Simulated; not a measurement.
Computed with an electronic-structure code.

C$_{2}$H$_{8}$MoN$_{2}$, SMILES `[CH3][Mo]([CH3])(=[NH])=[NH]` at its PBE0-D4/def2-TZVP geometry, where that method's forces vanish. Total charge 0; spin multiplicity 1. Mo takes the def2 core potential.

| atom | x (Å) | y (Å) | z (Å) |
| --- | --- | --- | --- |
| C1 | -1.4618 | -0.4612 | 1.1865 |
| Mo2 | 0.2009 | -0.2890 | -0.1018 |
| C3 | 0.6199 | 1.6720 | -0.7594 |
| N4 | 1.5839 | -0.8468 | 0.7659 |
| N5 | -0.1328 | -1.2402 | -1.5021 |
| H6 | -2.3467 | -0.0909 | 0.6576 |
| H7 | -1.6558 | -1.4850 | 1.5102 |
| H8 | -1.2755 | 0.1539 | 2.0735 |
| H9 | -0.2594 | 2.0510 | -1.2916 |
| H10 | 1.4803 | 1.7312 | -1.4279 |
| H11 | 0.8190 | 2.2955 | 0.1189 |
| H12 | 2.3591 | -1.4823 | 0.8983 |
| H13 | 0.0689 | -2.0082 | -2.1282 |

Task: For each bond, give half the difference of the two atoms' forces along it (eV/Å; positive pushes the atoms apart) under PBE-D4, r2SCAN-D4, B3LYP-D4, ωB97M-V in def2-TZVPP. (Best estimate.)

Result: The calculation gave: 
| bond | length (Å) | PBE-D4 | r2SCAN-D4 | B3LYP-D4 | ωB97M-V |
| --- | --- | --- | --- | --- | --- |
| C1–Mo2 | 2.110 | -0.23 | -0.09 | 0.07 | 0.16 |
| C1–H6 | 1.095 | 0.11 | -0.02 | -0.08 | -0.06 |
| C1–H7 | 1.091 | 0.10 | -0.02 | -0.08 | -0.05 |
| C1–H8 | 1.095 | 0.11 | -0.02 | -0.08 | -0.07 |
| Mo2–C3 | 2.110 | -0.23 | -0.09 | 0.07 | 0.15 |
| Mo2–N4 | 1.725 | 0.54 | 0.39 | 0.35 | -0.21 |
| Mo2–N5 | 1.725 | 0.54 | 0.39 | 0.35 | -0.21 |
| C3–H9 | 1.095 | 0.11 | -0.02 | -0.08 | -0.07 |
| C3–H10 | 1.091 | 0.10 | -0.02 | -0.08 | -0.05 |
| C3–H11 | 1.095 | 0.11 | -0.02 | -0.08 | -0.06 |
| N4–H12 | 1.011 | -0.05 | -0.18 | -0.24 | 0.06 |
| N5–H13 | 1.011 | -0.05 | -0.18 | -0.24 | 0.06 |

B3LYP here is the variant with VWN-RPA as its local correlation; programs differ in this.

Wall times of runs on this molecule (13 atoms): PBE-D4/def2-TZVPP single point, 2 s; PBE0-D4/def2-TZVPP single point, 2.1 s; B3LYP-D4/def2-TZVPP single point, 3.7 s; B97M-V/def2-TZVPP single point, 6 s; PBE0-D4/def2-TZVP relaxation, 13 s; PBE0-D4/def2-TZVP vibrational analysis, 2.1 min. They ran on 4 threads of Intel Xeon 6975P-C. The hosts were shared with other jobs. The program was a development build.
